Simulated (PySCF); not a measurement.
Several molecules and their computed UV-vis stick spectra, shuffled. Computed, not measured: PySCF, TDDFT CAM-B3LYP/def2-SVPD, vertical, gas phase, core orbitals frozen in the response. Geometries: PBE0-D3(BJ)/def2-SVP; one conformer of each isolated species. Triplets are in the Tamm–Dancoff approximation. Relativistic effects are left out although some hold elements past zinc.

A. `[H][Ge]([H])([H])[CH2]C=C`
B. `FC(F)O[C@@H]1C=C[CH2][GeH2]1`
C. `C=[C](C)[Al]1[CH2]CC[CH2]1`

Lowest singlet levels (six at most, fewer where fewer were computed) with oscillator strengths:

1. 257 nm (f 0.000); 244 nm (f 0.000); 206 nm (f 0.190); 205 nm (f 0.011); 188 nm (f 0.063); 185 nm (f 0.006); T1 3.97 eV
2. 184 nm (f 0.110); 182 nm (f 0.403); 167 nm (f 0.013); 163 nm (f 0.014); 161 nm (f 0.098); 154 nm (f 0.002); T1 4.20 eV
3. 191 nm (f 0.049); 180 nm (f 0.007); 177 nm (f 0.056); 170 nm (f 0.091); 167 nm (f 0.007); 160 nm (f 0.043); T1 4.27 eV

**Question.** Match each spectrum to its molecule.

**Answer.** 1 = C, 2 = A, 3 = B.
- A: S1 at 6.73 eV, HOMO→LUMO (57%), HOMO→LUMO+2 (19%), HOMO→LUMO+1 (18%); Löwdin shares by element: HOMO carbon 76%, germanium 9% (atoms not listed hold the other 15%); LUMO germanium 37%, carbon 26% or more, hydrogen 10% or more (atoms not listed hold the other 27%); HOMO -8.42 and LUMO 0.93 eV.
- B: S1 at 6.47 eV, HOMO→LUMO (44%), HOMO→LUMO+1 (36%), HOMO-1→LUMO (10%); Löwdin shares by element: HOMO carbon 59% or more, oxygen 11% (atoms not listed hold the other 30%); LUMO carbon 42% or more, germanium 21% (atoms not listed hold the other 36%); HOMO -8.74 and LUMO 0.94 eV.
- C: S1 at 4.83 eV, HOMO→LUMO (94%); Löwdin shares by element: HOMO carbon 58% or more, aluminium 18% (atoms not listed hold the other 24%); LUMO carbon 42% or more, aluminium 37% (atoms not listed hold the other 21%); HOMO -8.19 and LUMO 0.01 eV.

Cost: 3 timed runs behind this (TDDFT CAM-B3LYP/def2-SVPD; inputs of 12 to 21 atoms) needed 23 s to 12 min of wall time each, on one thread of Arm Neoverse N1 or Arm Neoverse V2. The hosts were shared with other jobs.
